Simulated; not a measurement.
Values are calculated unless marked as measured or tabulated.
S2+, 14 electrons, occupied as [He] 2s2 2p4 3s2 3p2 3d2 (not the ground configuration). Code: a radial shooting solver on a logarithmic mesh with Libxc functionals. Model: scalar-relativistic Kohn-Sham, LDA (Slater exchange, Perdew-Wang correlation), spin-unpolarised, spherical densities, finite nucleus; Fermi nuclear charge, rms radius 3.2611 fm.

Normalised radial functions P(r) = r R(r), r in bohr:

```
   r/bohr * 3s, o 3d (the largest magnitude, 0.941, reaches the edge; | marks zero, & curves that meet)
 0.004677                             o *
 0.006091                             o *
 0.007931                             o  *
  0.01033                             o  *
  0.01345                             o   *
  0.01751                             o    *
   0.0228                             o     *
  0.02969                             o      *
  0.03866                             o       *
  0.05034                             o       *
  0.06555                             o      *
  0.08535                             o     *
    0.112                             o *
   0.1459                           * |o
   0.1899                     *       | o
   0.2473                *            |  o
   0.3221               *             |    o
   0.4194                  *          |       o
   0.5461                           * |          o
    0.711                             |          *   o
   0.9259                             |                  o  *
    1.206                             |                    o     *
     1.57                             |                    o  *
    2.044                             |              *  o
    2.683                             |      *     o
    3.494                             | *    o
    4.549                             *  o
    5.924                             *o
    7.714                             &
    10.04                             &
    13.08                             &
```

3s: eigenvalue -48.628 eV, 2 radial nodes at r = 0.128, 0.566 bohr, <r> = 1.41 bohr, 90 % of the charge inside 2.10 bohr. 3d: eigenvalue -18.223 eV, 0 radial nodes, <r> = 1.78 bohr, 90 % of the charge inside 2.91 bohr.

Run time: the run behind this took 0.09 s of wall time on one thread of Arm Neoverse N1. The host was shared with other jobs.
